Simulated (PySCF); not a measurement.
## Finite-field polarisability of Si²⁺ (silicon, charge +2)

[Ne] 3s2, closed-shell 1S. Computed with PySCF 2.14 in dyall-acv3z, with the non-relativistic Hamiltonian (point nucleus). Frozen: [Ne]. Energy changes in a uniform field (μhartree):

| axis | F (au) | HF | MP2 | CCSD | CCSD(T) |
| --- | --- | --- | --- | --- | --- |
| x | 0.004 | -100.769 | -97.793 | -96.518 | -96.518 |
| x | 0.008 | -403.091 | -391.189 | -386.094 | -386.094 |

(1) Derive α along x at CCSD(T) from the two fields.

(2) And the mean polarisability at each level?

## Answers

(1) With ΔE = −αF²/2 − γF⁴/24, α = −(16 ΔE(F) − ΔE(2F))/(6F²) = 12.06 bohr³.

(2) HF 12.60, MP2 12.22, CCSD 12.06, CCSD(T) 12.06 bohr³.
